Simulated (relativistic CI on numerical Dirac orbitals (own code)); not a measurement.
# Calculated levels, Bh⁵²⁺

Method of calculation: Dirac-Coulomb-Breit CI, orbitals from a KLI potential per configuration, model QED, unscaled Slater integrals (own radial code, finite nucleus).

Configuration list (outside the closed core [Ar] 3d10): 4s2.4p6.4d10.4f9, 4s2.4p6.4d9.4f10, 4s2.4p5.4d10.4f10, 4s2.4p6.4d10.4f7.5s2, 4s.4p6.4d10.4f10, 4p6.4d10.4f11, 4p6.4d10.4f10.5s, 4p6.4d10.4f9.5s2. Levels of other configurations are missing.

| No. | Configuration | Term | J | E (cm⁻¹) | % | Next component (%) | Lifetime (s) |
| --- | --- | --- | --- | --- | --- | --- | --- |
| 41 | 4s2.4p6.4d10.4f9 | 2I° | 11/2 | 464119 | 30 | 21 2H° | 8.31e-06 |
| 42 | 4s2.4p6.4d10.4f9 | 6H° | 11/2 | 473236 | 43 | 23 4G° | 1.56e-06 |
| 43 | 4s2.4p6.4d10.4f9 | 2I° | 13/2 | 478953 | 45 | 30 4I° | 3.41e-05 |
| 44 | 4s2.4p6.4d10.4f9 | 2D° | 3/2 | 479675 | 20 | 18 4P° | 9.89e-06 |
| 45 | 4s2.4p6.4d10.4f9 | 6F° | 9/2 | 486462 | 36 | 25 6H° | 1.60e-06 |
| 46 | 4s2.4p6.4d10.4f9 | 4M° | 15/2 | 491833 | 25 | 24 4I° | 1.61e-06 |
| 47 | 4s2.4p6.4d10.4f9 | 6F° | 7/2 | 499783 | 30 | 25 2F° | 1.50e-06 |
| 48 | 4s2.4p6.4d10.4f9 | 2P° | 1/2 | 499821 | 53 | 42 4D° | 5.94e-05 |
| 49 | 4s2.4p6.4d10.4f9 | 6H° | 13/2 | 500634 | 32 | 18 4K° | 1.70e-06 |
| 50 | 4s2.4p6.4d10.4f9 | 4F° | 5/2 | 509419 | 27 | 20 6F° | 1.43e-06 |
| 51 | 4s2.4p6.4d10.4f9 | 4K° | 17/2 | 511076 | 43 | 41 4M° | 2.78e-06 |
| 52 | 4s2.4p6.4d10.4f9 | 2G° | 7/2 | 512339 | 41 | 25 4F° | 1.00e-05 |
| 53 | 4s2.4p6.4d10.4f9 | 4M° | 19/2 | 513285 | 70 | 14 2M° | 3.27e-06 |
| 54 | 4s2.4p6.4d10.4f9 | 6F° | 3/2 | 515130 | 40 | 28 2P° | 1.80e-06 |
| 55 | 4s2.4p6.4d10.4f9 | 2H° | 9/2 | 518930 | 46 | 20 2G° | 2.22e-05 |
| 56 | 4s2.4p6.4d10.4f9 | 4P° | 1/2 | 535012 | 70 | 20 6F° | 2.04e-06 |
| 57 | 4s2.4p6.4d10.4f9 | 2O° | 21/2 | 536061 | 42 | 39 4M° | 4.35e-06 |
| 58 | 4s2.4p6.4d10.4f9 | 4K° | 15/2 | 538739 | 42 | 18 4L° | 2.64e-06 |
| 59 | 4s2.4p6.4d10.4f9 | 4L° | 19/2 | 541055 | 34 | 34 2M° | 3.94e-06 |
| 60 | 4s2.4p6.4d10.4f9 | 6P° | 7/2 | 541315 | 31 | 24 4D° | 2.82e-06 |
| 61 | 4s2.4p6.4d10.4f9 | 4G° | 11/2 | 542263 | 22 | 22 6F° | 2.03e-06 |
| 62 | 4s2.4p6.4d10.4f9 | 6P° | 5/2 | 543241 | 25 | 18 6H° | 1.84e-06 |
| 63 | 4s2.4p6.4d10.4f9 | 4I° | 13/2 | 547039 | 25 | 24 4H° | 2.77e-06 |
| 64 | 4s2.4p6.4d10.4f9 | 4I° | 9/2 | 547844 | 29 | 23 4G° | 2.27e-06 |
| 65 | 4s2.4p6.4d10.4f9 | 2L° | 17/2 | 561530 | 45 | 34 2M° | 6.03e-06 |
| 66 | 4s2.4p6.4d10.4f9 | 4G° | 11/2 | 563606 | 24 | 23 4K° | 2.30e-06 |
| 67 | 4s2.4p6.4d10.4f9 | 6P° | 3/2 | 564135 | 42 | 24 2D° | 2.06e-06 |
| 68 | 4s2.4p6.4d10.4f9 | 4G° | 5/2 | 566871 | 42 | 27 4F° | 2.97e-06 |
| 69 | 4s2.4p6.4d10.4f9 | 4F° | 9/2 | 569293 | 31 | 23 4I° | 3.18e-06 |
| 70 | 4s2.4p6.4d10.4f9 | 4H° | 7/2 | 569396 | 38 | 30 4F° | 2.43e-06 |
| 71 | 4s2.4p6.4d10.4f9 | 2O° | 23/2 | 570445 | 100 |  | 3.67e-05 |
| 72 | 4s2.4p6.4d10.4f9 | 4I° | 11/2 | 572325 | 30 | 26 2H° | 3.53e-06 |
| 73 | 4s2.4p6.4d10.4f9 | 2L° | 15/2 | 574047 | 29 | 25 4I° | 3.69e-06 |
| 74 | 4s2.4p6.4d10.4f9 | 4I° | 11/2 | 600595 | 30 | 19 4H° | 2.29e-06 |
| 75 | 4s2.4p6.4d10.4f9 | 2I° | 13/2 | 601984 | 30 | 29 4I° | 4.56e-06 |
| 76 | 4s2.4p6.4d10.4f9 | 2F° | 7/2 | 603558 | 36 | 27 4G° | 3.03e-06 |
| 77 | 4s2.4p6.4d10.4f9 | 2G° | 9/2 | 603836 | 27 | 24 4I° | 2.32e-06 |
| 78 | 4s2.4p6.4d10.4f9 | 4F° | 5/2 | 604356 | 24 | 22 2F° | 2.25e-06 |
| 79 | 4s2.4p6.4d10.4f9 | 4H° | 13/2 | 604680 | 47 | 18 2K° | 3.98e-06 |
| 80 | 4s2.4p6.4d10.4f9 | 2L° | 17/2 | 606372 | 50 | 27 4K° | 1.02e-05 |
| 81 | 4s2.4p6.4d10.4f9 | 2K° | 15/2 | 606703 | 30 | 22 4K° | 5.22e-06 |
| 82 | 4s2.4p6.4d10.4f9 | 2P° | 3/2 | 612819 | 36 | 33 4F° | 2.74e-06 |
| 83 | 4s2.4p6.4d10.4f9 | 2F° | 5/2 | 615362 | 51 | 20 4F° | 1.41e-05 |
| 84 | 4s2.4p6.4d10.4f9 | 2G° | 7/2 | 615678 | 44 | 25 4H° | 6.30e-06 |
| 85 | 4s2.4p6.4d10.4f9 | 2I° | 11/2 | 618377 | 38 | 27 2H° | 6.89e-06 |
| 86 | 4s2.4p6.4d10.4f9 | 4H° | 9/2 | 623161 | 30 | 18 2G° | 2.76e-06 |
| 87 | 4s2.4p6.4d10.4f9 | 4G° | 7/2 | 630772 | 36 | 32 4D° | 2.37e-06 |
| 88 | 4s2.4p6.4d10.4f9 | 4K° | 13/2 | 639155 | 42 | 23 2I° | 4.38e-06 |
| 89 | 4s2.4p6.4d10.4f9 | 2M° | 19/2 | 648481 | 69 | 25 2N° | 2.11e-05 |
| 90 | 4s2.4p6.4d10.4f9 | 4G° | 5/2 | 650304 | 33 | 17 4D° | 3.54e-06 |
| 91 | 4s2.4p6.4d10.4f9 | 4H° | 13/2 | 651446 | 36 | 30 2K° | 4.31e-06 |
| 92 | 4s2.4p6.4d10.4f9 | 2I° | 11/2 | 652155 | 31 | 24 2H° | 4.97e-06 |
| 93 | 4s2.4p6.4d10.4f9 | 2M° | 17/2 | 653212 | 57 | 27 4K° | 5.47e-06 |
| 94 | 4s2.4p6.4d10.4f9 | 2H° | 9/2 | 656617 | 62 | 10 2G° | 6.91e-06 |
| 95 | 4s2.4p6.4d10.4f9 | 4H° | 7/2 | 663292 | 25 | 24 2F° | 1.98e-06 |
| 96 | 4s2.4p6.4d10.4f9 | 2F° | 5/2 | 664288 | 49 | 17 4P° | 5.28e-06 |
| 97 | 4s2.4p6.4d10.4f9 | 4P° | 1/2 | 668461 | 46 | 28 2P° | 2.66e-06 |
| 98 | 4s2.4p6.4d10.4f9 | 2K° | 15/2 | 678181 | 59 | 15 2L° | 7.95e-06 |
| 99 | 4s2.4p6.4d10.4f9 | 4H° | 9/2 | 679289 | 31 | 24 2G° | 3.41e-06 |
| 100 | 4s2.4p6.4d10.4f9 | 4F° | 3/2 | 681972 | 36 | 36 4D° | 1.74e-06 |
| 101 | 4s2.4p6.4d10.4f9 | 4D° | 1/2 | 687952 | 43 | 29 2P° | 3.14e-06 |
| 102 | 4s2.4p6.4d10.4f9 | 2H° | 11/2 | 688769 | 39 | 25 2I° | 4.23e-06 |
| 103 | 4s2.4p6.4d10.4f9 | 2G° | 9/2 | 694418 | 27 | 20 4F° | 3.22e-06 |
| 104 | 4s2.4p6.4d10.4f9 | 4D° | 3/2 | 696711 | 45 | 32 2D° | 5.13e-06 |
| 105 | 4s2.4p6.4d10.4f9 | 2G° | 7/2 | 701512 | 40 | 26 2F° | 5.60e-06 |
| 106 | 4s2.4p6.4d10.4f9 | 4D° | 5/2 | 716783 | 26 | 20 4F° | 1.67e-06 |
| 107 | 4s2.4p6.4d10.4f9 | 4I° | 15/2 | 725071 | 48 | 37 2L° | 2.35e-06 |
| 108 | 4s2.4p6.4d10.4f9 | 4I° | 11/2 | 725349 | 47 | 26 2H° | 2.44e-06 |
| 109 | 4s2.4p6.4d10.4f9 | 2I° | 13/2 | 728350 | 57 | 35 2K° | 8.83e-06 |
| 110 | 4s2.4p6.4d10.4f9 | 2G° | 7/2 | 728928 | 31 | 26 4H° | 3.02e-06 |

Energies count from the lowest computed level; ° marks odd parity; lifetimes are radiative, by E1, M1, E2, M2 decay to levels of this space only.

The mean weight of the leading LS term, summed over parents, in these 70 levels is 40 %, and that of the leading jj configuration (from the same eigenvectors) 92 %, so jj coupling describes them better and the LS labels are nominal.

At this charge energies of transitions that change n are usually good to better than 1 %, and those within a shell (Δn = 0) to a few per cent.

LS names give the leading component of a level, which can be under half, so a name can repeat, a term be missing and a line seem to break the LS rules.

The run behind this took 1.5 s on one thread (processor not recorded).
